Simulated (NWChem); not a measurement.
System: AlH$_{3}$O$_{2}$Cl$_{2}$; SMILES of its parts O.[OH][Al]([Cl])[Cl]

The following NWChem deck was run.

```
start job
memory heap 200 mb stack 900 mb global 1100 mb
geometry units angstroms noautoz
  Al    -0.198751     0.070434     0.146691
  Cl     0.777604     1.911514     0.464907
  Cl     1.061330    -1.604354    -0.212602
  O     -1.735554    -0.203116     0.867692
  H     -1.967980    -0.071103     1.786927
  O     -1.096923     0.095238    -1.588711
  H     -2.013870    -0.078781    -1.307533
  H     -0.811521    -0.645366    -2.144884
end
basis spherical
  * library 6-311++g**
end
dft
  xc hfexch
  iterations 150
  mulliken
end
task dft energy
```

Geometry: optimised at PBE0/def2-SVP.

### Question
What results follow from this input? (Hartree-Fock/6-311++G** (spherical d).) Quantities: basis functions; energy (Ha); highest occupied level (eV); orbital gap (eV); dipole (D).

### Answer
```
Quantity                        Value
---------------------------  --------
number of basis functions         155
energy (Ha)                  -1312.71
highest occupied level (eV)    -11.95
orbital gap (eV)                12.60
dipole (D)                       4.35
```
